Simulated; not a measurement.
Harmonic frequencies (cm⁻¹) at PBE0-D4/def2-TZVP from the program: 32, 93, 153, 235, 245, 369, 504, 506, 702, 724, 741, 814, 851, 921, 928, 1107, 1202, 1450, 1583, 2187, 2214, 2585, 3576, 3674.

Each molecule was computed in one conformer, which needn't be the lowest.

Task: Which molecule is it?
A. `NC[SiH2]O`
B. `[NH2][GeH2][O]BF`
C. `[SiH3]C1(S)CO1`
D. `O[CH]([AlH2])[SiH3]`

Result: B.

Wall times of runs on species here: PBE0-D4/def2-TZVP vibrational analysis (4 runs), 2.1 to 2.9 min each. They ran on 2 to 4 threads of Arm Neoverse V2 or Intel Xeon 6975P-C (where recorded). Some shared hosts; development build.
